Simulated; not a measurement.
**Nudged elastic band run: BFH3O2**

input.yaml

```yaml
crystal:
  periodic: [false, false, false]
  atoms:
    - { symbol: B, position_ang: [0.057179, -0.088323, -0.093191] }
    - { symbol: F, position_ang: [-0.183332, 0.598593, 1.022813] }
    - { symbol: O, position_ang: [1.336658, -0.213612, -0.495978] }
    - { symbol: H, position_ang: [1.419735, -0.72286, -1.309996] }
    - { symbol: O, position_ang: [-0.966746, -0.637999, -0.790387] }
    - { symbol: H, position_ang: [-1.83028, -0.480909, -0.392462] }
    - { symbol: H, position_ang: [-0.043112, -0.253492, 3.652801] }
magnetization:
  spin_polarized: true
  initial_magnetization: 1
basis:
  gaussian: { orbitals: def2-SVP }
hamiltonian:
  xc: cam_b3lyp
neb:
  order_check: false
  images: 7
  f_tol: 0.05
  max_iterations: 60
  final_atoms:
    - { symbol: B, position_ang: [-0.1808175, -0.5455328, -0.85532814] }
    - { symbol: F, position_ang: [0.5343997, 0.40708985, 2.6436585] }
    - { symbol: O, position_ang: [0.76616203, -0.28807435, 0.08268275] }
    - { symbol: H, position_ang: [1.67501775, -0.34275374, -0.23307042] }
    - { symbol: O, position_ang: [-1.47525702, -0.49766498, -0.53106323] }
    - { symbol: H, position_ang: [-2.07964965, -0.69199443, -1.25497912] }
    - { symbol: H, position_ang: [0.5502467, 0.16032846, 1.74169966] }
  initial_path:
    images:
      - { positions_ang: [[0.057179, -0.088323, -0.093191], [-0.183332, 0.598593, 1.022813], [1.336658, -0.213612, -0.495978], [1.419735, -0.72286, -1.309996], [-0.966746, -0.637999, -0.790387], [-1.83028, -0.480909, -0.392462], [-0.043112, -0.253492, 3.652801]] }
      - { positions_ang: [[0.04249099, -0.06667433, -0.07042714], [-0.13817374, 0.4518157, 1.15906186], [1.30749459, -0.16006008, -0.54855954], [1.44638614, -0.7797763, -1.19574342], [-1.03059432, -0.48247875, -0.76976941], [-1.80427418, -0.57674689, -0.41750434], [-0.03322747, -0.18468136, 3.43654199]] }
      - { positions_ang: [[0.02780297, -0.04502566, -0.04766327], [-0.09301549, 0.30503841, 1.29531073], [1.27833118, -0.10650815, -0.60114109], [1.47303728, -0.8366926, -1.08149084], [-1.09444264, -0.3269585, -0.74915182], [-1.77826836, -0.67258478, -0.44254668], [-0.02334294, -0.11587072, 3.22028297]] }
      - { positions_ang: [[0.01311496, -0.02337699, -0.02489941], [-0.04785723, 0.15826111, 1.43155959], [1.24916776, -0.05295623, -0.65372263], [1.49968843, -0.89360889, -0.96723826], [-1.15829096, -0.17143825, -0.72853422], [-1.75226255, -0.76842267, -0.46758902], [-0.01345842, -0.04706007, 3.00402396]] }
      - { positions_ang: [[-0.00157305, -0.00172832, -0.00213555], [-0.00269897, 0.01148381, 1.56780845], [1.22000435, 0.00059569, -0.70630417], [1.52633957, -0.95052519, -0.85298568], [-1.22213928, -0.01591801, -0.70791663], [-1.72625673, -0.86426056, -0.49263136], [-0.00357389, 0.02175057, 2.78776494]] }
      - { positions_ang: [[-0.04638416, -0.13767944, -0.2154337], [0.1315757, 0.11038532, 1.83677097], [1.10654377, -0.07157182, -0.50905744], [1.56350911, -0.79858233, -0.69800687], [-1.28541872, -0.13635475, -0.66370328], [-1.81460496, -0.82119403, -0.6832183], [0.13488126, 0.05639504, 2.52624862]] }
      - { positions_ang: [[-0.09119528, -0.27363056, -0.42873184], [0.26585036, 0.20928683, 2.10573348], [0.99308319, -0.14373933, -0.31181071], [1.60067866, -0.64663947, -0.54302805], [-1.34869815, -0.25679149, -0.61948993], [-1.90295319, -0.77812749, -0.87380524], [0.27333641, 0.09103951, 2.2647323]] }
      - { positions_ang: [[-0.13600639, -0.40958168, -0.64202999], [0.40012503, 0.30818834, 2.37469599], [0.87962261, -0.21590684, -0.11456398], [1.6378482, -0.4946966, -0.38804924], [-1.41197759, -0.37722824, -0.57527658], [-1.99130142, -0.73506096, -1.06439218], [0.41179155, 0.12568398, 2.00321598]] }
      - { positions_ang: [[-0.1808175, -0.5455328, -0.85532814], [0.5343997, 0.40708985, 2.6436585], [0.76616203, -0.28807435, 0.08268275], [1.67501775, -0.34275374, -0.23307042], [-1.47525702, -0.49766498, -0.53106323], [-2.07964965, -0.69199443, -1.25497912], [0.5502467, 0.16032846, 1.74169966]] }
```

Run as:

```bash
$ dft run input.yaml --threads 4 --pin off --max-ram 5120MiB --backend cpu --events-out ev --progress --plain --runs-dir out
```

Output, in part (warnings, iteration lines):

```
NEB end point (image 0): max|allowed force component| = 2.000e-2 eV/Å (the criterion of neb.relax_end_points is 1.000e-2)
NEB end point (image 8): max|allowed force component| = 1.504e-2 eV/Å (the criterion of neb.relax_end_points is 1.000e-2)
NEB iter   1: max|band force component| = 1.595e3 eV/Å  barrier→ = 263.1374 eV  barrier← = 261.7808 eV  Δτ_max = 0.1994 Å  (300 SCF iters)
NEB iter   2: max|band force component| = 4.498e2 eV/Å  barrier→ = 70.1359 eV  barrier← = 68.7793 eV  Δτ_max = 0.1016 Å  (246 SCF iters)
NEB iter   3: max|band force component| = 3.432e2 eV/Å  barrier→ = 46.4634 eV  barrier← = 45.1068 eV  Δτ_max = 0.1023 Å  (241 SCF iters)
NEB iter   4: max|band force component| = 2.053e2 eV/Å  barrier→ = 28.4522 eV  barrier← = 27.0956 eV  Δτ_max = 0.1000 Å  (237 SCF iters)
NEB iter   5: max|band force component| = 1.188e2 eV/Å  barrier→ = 17.5464 eV  barrier← = 16.1898 eV  Δτ_max = 0.1988 Å  (231 SCF iters)
NEB iter   6: max|band force component| = 2.685e1 eV/Å  barrier→ = 8.0248 eV  barrier← = 6.6683 eV  Δτ_max = 0.1956 Å  (248 SCF iters)
NEB iter   7: max|band force component| = 1.991e1 eV/Å  barrier→ = 6.0482 eV  barrier← = 4.6917 eV  Δτ_max = 0.1022 Å  (248 SCF iters)
NEB iter   8: max|band force component| = 1.193e1 eV/Å  barrier→ = 4.3136 eV  barrier← = 2.9570 eV  Δτ_max = 0.1063 Å  (242 SCF iters)
NEB iter   9: max|band force component| = 5.188e0 eV/Å  barrier→ = 3.2496 eV  barrier← = 1.8930 eV  Δτ_max = 0.2000 Å  (240 SCF iters)
NEB iter  10: max|band force component| = 2.260e0 eV/Å  barrier→ = 2.1613 eV  barrier← = 0.8047 eV  Δτ_max = 0.2000 Å  (236 SCF iters)
NEB iter  11: max|band force component| = 2.783e1 eV/Å  barrier→ = 4.9483 eV  barrier← = 3.5918 eV  Δτ_max = 0.0990 Å  (240 SCF iters)
NEB iter  12: max|band force component| = 2.426e1 eV/Å  barrier→ = 4.4333 eV  barrier← = 3.0767 eV  Δτ_max = 0.1965 Å  (229 SCF iters)
NEB iter  13: max|band force component| = 2.305e0 eV/Å  barrier→ = 2.2389 eV  barrier← = 0.8824 eV  Δτ_max = 0.1986 Å  (239 SCF iters)
NEB iter  14: max|band force component| = 1.075e1 eV/Å  barrier→ = 3.2139 eV  barrier← = 1.8574 eV  Δτ_max = 0.0995 Å  (239 SCF iters)
NEB iter  15: max|band force component| = 4.062e0 eV/Å  barrier→ = 2.0906 eV  barrier← = 0.7341 eV  Δτ_max = 0.0997 Å  (221 SCF iters)
NEB iter  16: max|band force component| = 7.208e-1 eV/Å  barrier→ = 2.0155 eV  barrier← = 0.6589 eV  Δτ_max = 0.2000 Å  (222 SCF iters)
NEB iter  17: max|band force component| = 1.136e0 eV/Å  barrier→ = 1.9062 eV  barrier← = 0.5496 eV  Δτ_max = 0.0997 Å  (228 SCF iters)
NEB iter  18: max|band force component| = 1.933e0 eV/Å  barrier→ = 1.8715 eV  barrier← = 0.5149 eV  Δτ_max = 0.0500 Å  (219 SCF iters)
NEB iter  19: max|band force component| = 7.942e-1 eV/Å  barrier→ = 1.8322 eV  barrier← = 0.4757 eV  Δτ_max = 0.1006 Å  (225 SCF iters)
NEB iter  20: max|band force component| = 7.923e-1 eV/Å  barrier→ = 1.8756 eV  barrier← = 0.5190 eV  Δτ_max = 0.2000 Å  (233 SCF iters)
NEB iter  21: max|band force component| = 9.130e-1 eV/Å  barrier→ = 1.9950 eV  barrier← = 0.6385 eV  Δτ_max = 0.2000 Å  (236 SCF iters)
NEB iter  22: max|band force component| = 4.041e0 eV/Å  barrier→ = 2.0448 eV  barrier← = 0.6882 eV  Δτ_max = 0.0992 Å  (235 SCF iters)
NEB iter  23: max|band force component| = 7.992e-1 eV/Å  barrier→ = 2.0877 eV  barrier← = 0.7311 eV  Δτ_max = 0.2000 Å  (229 SCF iters)
NEB iter  24: max|band force component| = 1.425e0 eV/Å  barrier→ = 1.9428 eV  barrier← = 0.5862 eV  Δτ_max = 0.0999 Å  (241 SCF iters)
NEB iter  25: max|band force component| = 1.409e0 eV/Å  barrier→ = 1.9089 eV  barrier← = 0.5524 eV  Δτ_max = 0.1027 Å  (222 SCF iters)
NEB iter  26: max|band force component| = 1.030e0 eV/Å  barrier→ = 1.8565 eV  barrier← = 0.4999 eV  Δτ_max = 0.2000 Å  (225 SCF iters)
NEB iter  27: max|band force component| = 2.594e0 eV/Å  barrier→ = 1.7437 eV  barrier← = 0.3871 eV  Δτ_max = 0.1022 Å  (246 SCF iters)
NEB iter  28: max|band force component| = 7.174e-1 eV/Å  barrier→ = 1.6870 eV  barrier← = 0.3305 eV  Δτ_max = 0.2000 Å  (223 SCF iters)
NEB iter  29: max|band force component| = 6.205e-1 eV/Å  barrier→ = 1.6037 eV  barrier← = 0.2471 eV  Δτ_max = 0.1994 Å  (249 SCF iters)
NEB iter  30: max|band force component| = 3.724e0 eV/Å  barrier→ = 1.7333 eV  barrier← = 0.3768 eV  Δτ_max = 0.1001 Å  (243 SCF iters)
NEB iter  31: max|band force component| = 1.096e0 eV/Å  barrier→ = 1.7744 eV  barrier← = 0.4178 eV  Δτ_max = 0.1983 Å  (221 SCF iters)
NEB iter  32: max|band force component| = 5.456e-1 eV/Å  barrier→ = 1.9338 eV  barrier← = 0.5772 eV  Δτ_max = 0.1991 Å  (227 SCF iters)
NEB iter  33: max|band force component| = 1.704e0 eV/Å  barrier→ = 2.0796 eV  barrier← = 0.7230 eV  Δτ_max = 0.1002 Å  (235 SCF iters)
NEB iter  34: max|band force component| = 8.895e-1 eV/Å  barrier→ = 2.1781 eV  barrier← = 0.8215 eV  Δτ_max = 0.1980 Å  (228 SCF iters)
NEB iter  35: max|band force component| = 1.108e0 eV/Å  barrier→ = 2.3231 eV  barrier← = 0.9665 eV  Δτ_max = 0.1976 Å  (238 SCF iters)
NEB iter  36: max|band force component| = 1.501e0 eV/Å  barrier→ = 2.3565 eV  barrier← = 0.9999 eV  Δτ_max = 0.1966 Å  (224 SCF iters)
NEB iter  37: max|band force component| = 1.712e0 eV/Å  barrier→ = 2.4534 eV  barrier← = 1.0969 eV  Δτ_max = 0.0997 Å  (244 SCF iters)
NEB iter  38: max|band force component| = 1.794e0 eV/Å  barrier→ = 2.5037 eV  barrier← = 1.1471 eV  Δτ_max = 0.1011 Å  (220 SCF iters)
NEB iter  39: max|band force component| = 1.798e0 eV/Å  barrier→ = 2.6829 eV  barrier← = 1.3264 eV  Δτ_max = 0.1963 Å  (223 SCF iters)
NEB iter  40: max|band force component| = 2.077e0 eV/Å  barrier→ = 3.0394 eV  barrier← = 1.6828 eV  Δτ_max = 0.2000 Å  (240 SCF iters)
NEB iter  41: max|band force component| = 2.744e0 eV/Å  barrier→ = 3.3235 eV  barrier← = 1.9669 eV  Δτ_max = 0.1972 Å  (245 SCF iters)
NEB iter  42: max|band force component| = 2.852e0 eV/Å  barrier→ = 3.2791 eV  barrier← = 1.9225 eV  Δτ_max = 0.1970 Å  (242 SCF iters)
NEB iter  43: max|band force component| = 3.917e0 eV/Å  barrier→ = 3.5168 eV  barrier← = 2.1602 eV  Δτ_max = 0.1966 Å  (230 SCF iters)
NEB iter  44: max|band force component| = 4.630e0 eV/Å  barrier→ = 3.8487 eV  barrier← = 2.4922 eV  Δτ_max = 0.1965 Å  (238 SCF iters)
NEB iter  45: max|band force component| = 4.161e0 eV/Å  barrier→ = 3.6708 eV  barrier← = 2.3143 eV  Δτ_max = 0.1962 Å  (233 SCF iters)
NEB iter  46: max|band force component| = 3.291e0 eV/Å  barrier→ = 3.4588 eV  barrier← = 2.1023 eV  Δτ_max = 0.1968 Å  (236 SCF iters)
NEB iter  47: max|band force component| = 3.547e0 eV/Å  barrier→ = 3.6682 eV  barrier← = 2.3116 eV  Δτ_max = 0.2000 Å  (236 SCF iters)
NEB iter  48: max|band force component| = 3.026e0 eV/Å  barrier→ = 3.4267 eV  barrier← = 2.0701 eV  Δτ_max = 0.2000 Å  (224 SCF iters)
NEB iter  49: max|band force component| = 3.069e0 eV/Å  barrier→ = 3.4263 eV  barrier← = 2.0697 eV  Δτ_max = 0.2000 Å  (225 SCF iters)
NEB iter  50: max|band force component| = 3.077e0 eV/Å  barrier→ = 3.2677 eV  barrier← = 1.9111 eV  Δτ_max = 0.2000 Å  (232 SCF iters)
NEB iter  51: max|band force component| = 2.681e0 eV/Å  barrier→ = 3.7916 eV  barrier← = 2.4351 eV  Δτ_max = 0.1997 Å  (241 SCF iters)
NEB iter  52: max|band force component| = 4.235e0 eV/Å  barrier→ = 3.8622 eV  barrier← = 2.5056 eV  Δτ_max = 0.1993 Å  (233 SCF iters)
NEB iter  53: max|band force component| = 5.691e0 eV/Å  barrier→ = 2.4445 eV  barrier← = 1.0879 eV  Δτ_max = 0.1998 Å  (232 SCF iters)
NEB iter  54: max|band force component| = 3.950e0 eV/Å  barrier→ = 2.0357 eV  barrier← = 0.6791 eV  Δτ_max = 0.1983 Å  (223 SCF iters)
NEB iter  55: max|band force component| = 4.439e0 eV/Å  barrier→ = 1.9993 eV  barrier← = 0.6428 eV  Δτ_max = 0.1987 Å  (233 SCF iters)
NEB iter  56: max|band force component| = 2.883e0 eV/Å  barrier→ = 1.9962 eV  barrier← = 0.6397 eV  Δτ_max = 0.1993 Å  (231 SCF iters)
NEB iter  57: max|band force component| = 2.061e0 eV/Å  barrier→ = 2.0345 eV  barrier← = 0.6780 eV  Δτ_max = 0.2000 Å  (225 SCF iters)
NEB iter  58: max|band force component| = 3.317e0 eV/Å  barrier→ = 2.3725 eV  barrier← = 1.0159 eV  Δτ_max = 0.1027 Å  (231 SCF iters)
NEB iter  59: max|band force component| = 2.467e0 eV/Å  barrier→ = 2.6704 eV  barrier← = 1.3139 eV  Δτ_max = 0.2000 Å  (219 SCF iters)
NEB iter  60: max|band force component| = 3.246e0 eV/Å  barrier→ = 2.7816 eV  barrier← = 1.4251 eV  Δτ_max = 0.2000 Å  (229 SCF iters)
Error: NEB band did not converge after 60 iterations: max|band force component| = 3.25e0 eV/Å (threshold 5.0e-2); raise `neb.max_iterations` in a new run, which can start from the last band evaluated (`neb.initial_path`, with `crystal.atoms` and `neb.final_atoms` set to its first and last images), …
```

It did not converge within its limit. The band didn't meet its force threshold, so its energies are provisional: the largest band force was still 3.25 eV/Å, and over the last iterations the top moved between 2.37 and 2.78 eV. Neighbouring images lie up to 3.5 Å apart, so the band is torn or far too coarse.

Final band (atoms are numbered from 1 in the order of the input):

| image | path coordinate (Å) | energy (eV) | B1–F2 (Å) | F2–H7 (Å) |
| --- | --- | --- | --- | --- |
| 0 | 0.00 | 0.00 | 1.33 | 2.77 |
| 1 | 3.55 | 0.39 | 1.34 | 5.08 |
| 2 | 6.99 | 0.04 | 1.34 | 3.03 |
| 3 | 10.43 | 0.13 | 1.32 | 7.16 |
| 4 | 13.59 | 0.84 | 1.32 | 3.09 |
| 5 | 16.14 | 2.78 | 2.34 | 1.07 |
| 6 | 17.86 | 1.84 | 2.80 | 0.92 |
| 7 | 19.52 | 1.47 | 2.94 | 0.93 |
| 8 | 21.13 | 1.36 | 3.70 | 0.94 |

The run took 6.8 min on 4 threads of Arm Neoverse V1, on a shared host, peak memory 0.21 GiB.
